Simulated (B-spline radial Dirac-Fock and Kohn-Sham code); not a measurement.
**Scattering functions of Sg⁵⁺**

System: the Sg⁵⁺ ion in the configuration [Rn] 5f14 6d1 (predicted ground configuration).

Input of the calculation (task.json; shells as n, l, electrons):

```json
{"items": [{
  "Z": 106,
  "q": 5,
  "cfg": [[1, 0, 2], [2, 0, 2], [2, 1, 6], [3, 0, 2], [3, 1, 6], [3, 2, 10], [4, 0, 2], [4, 1, 6], [4, 2, 10], [4, 3, 14], [5, 0, 2], [5, 1, 6], [5, 2, 10], [5, 3, 14], [6, 0, 2], [6, 1, 6], [6, 2, 1]],
  "A": 269,
  "rrms": 5.9666,
  "do": ["scatter"],
  "s": [0.0, 0.05, 0.1, 0.15, 0.2, 0.25, 0.3, 0.35, 0.4, 0.45, 0.5, 0.6, 0.7, 0.8, 0.9, 1.0, 1.1, 1.2, 1.4, 1.6, 1.8, 2.0, 2.5, 3.0, 3.5, 4.0, 5.0, 6.0],
  "pz": [0, 0.1, 0.2, 0.3, 0.4, 0.5, 0.6, 0.8, 1.0, 1.2, 1.4, 1.6, 1.8, 2.0, 2.5, 3.0, 4.0, 5.0, 7.0, 10.0, 15.0, 20.0, 30.0, 40.0, 60.0, 100.0],
  "hv_scatter": [2000, 5000, 8047.8, 17479.3, 20000, 100000, 500000, 1000000]
}]}
```

Run with: `python xray_run.py task.json out`

These are calculated numbers from a B-spline atomic structure program; the model is Dirac-Fock orbitals of the configuration average with a finite nucleus. f₀ is the Fourier transform of the spherical electron density, S the Waller-Hartree incoherent function, and s = sin θ/λ. The electron scattering factor follows from the Mott-Bethe formula f_e = 0.023934 Å⁻¹·(Z − f₀)/s².

| s (Å⁻¹) | f₀ | S | f_e (Å) |
| --- | --- | --- | --- |
| 0 | 101.000 | 0.000 | – |
| 0.05 | 100.253 | 0.758 | 55.019 |
| 0.1 | 98.108 | 2.793 | 18.889 |
| 0.15 | 94.821 | 5.562 | 11.891 |
| 0.2 | 90.739 | 8.538 | 9.132 |
| 0.25 | 86.214 | 11.423 | 7.577 |
| 0.3 | 81.552 | 14.139 | 6.502 |
| 0.35 | 76.975 | 16.713 | 5.671 |
| 0.4 | 72.629 | 19.186 | 4.992 |
| 0.45 | 68.591 | 21.570 | 4.421 |
| 0.5 | 64.890 | 23.859 | 3.936 |
| 0.6 | 58.466 | 28.136 | 3.160 |
| 0.7 | 53.172 | 32.068 | 2.580 |
| 0.8 | 48.768 | 35.728 | 2.140 |
| 0.9 | 45.053 | 39.134 | 1.801 |
| 1 | 41.872 | 42.296 | 1.535 |
| 1.1 | 39.106 | 45.246 | 1.323 |
| 1.2 | 36.657 | 48.015 | 1.153 |
| 1.4 | 32.426 | 53.024 | 0.898 |
| 1.6 | 28.775 | 57.232 | 0.722 |
| 1.8 | 25.538 | 60.663 | 0.594 |
| 2 | 22.691 | 63.515 | 0.498 |
| 2.5 | 17.409 | 69.351 | 0.339 |
| 3 | 14.398 | 74.281 | 0.244 |
| 3.5 | 12.596 | 78.444 | 0.182 |
| 4 | 11.167 | 81.775 | 0.142 |
| 5 | 8.555 | 86.431 | 0.093 |
| 6 | 6.606 | 89.551 | 0.066 |

f₀ starts at the number of electrons, 101, and has fallen to half at s ≈ 0.76 Å⁻¹. The sum of ⟨r²⟩ over the electrons is 40.99 bohr². For an ion f_e diverges as s goes to zero, because of the net charge.
